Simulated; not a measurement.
The gradient vanishes at this geometry of TaH4.

```xyz
5

Ta     0.0000     0.0000     0.0000
H      1.8702     0.0000     0.0000
H      0.0000     1.8702     0.0000
H     -1.8702     0.0000     0.0000
H      0.0000    -1.8702     0.0000
```
Charge 0, spin multiplicity 2.

Problem. A frequency calculation with PBE/def2-TZVP with def2 ECPs, unrestricted as run follows. What does it show?

Solution. Saddle of order 4, 2545i, 2032i, 1467i, 1467i cm⁻¹. Harmonic wavenumbers (cm⁻¹): 2545i, 2032i, 1467i, 1467i, 692, 1578, 1578, 1767, 1792. The lowest imaginary mode moves mainly H2, H3, H4, H5. Stepping along it and relaxing lowers the energy by 70.0 kcal/mol: the bonds are kept, in a shape that is tetrahedral (that point against this one: H–Ta 1.78 against 1.87 Å; sorted bond angles differing by up to 69°, perhaps another electronic state), and the point group is then D2d (minimum). At the final point <S²> = 0.76. Spin–orbit coupling is left out, which matters for heavy atoms. The multiplicity was held at 2; other spin states were not compared, and one may lie lower. At the first point the imaginary wavenumbers are very large, which may reflect coupling to low-lying electronic states; the determinant there is stable, with <S²> = 0.75.
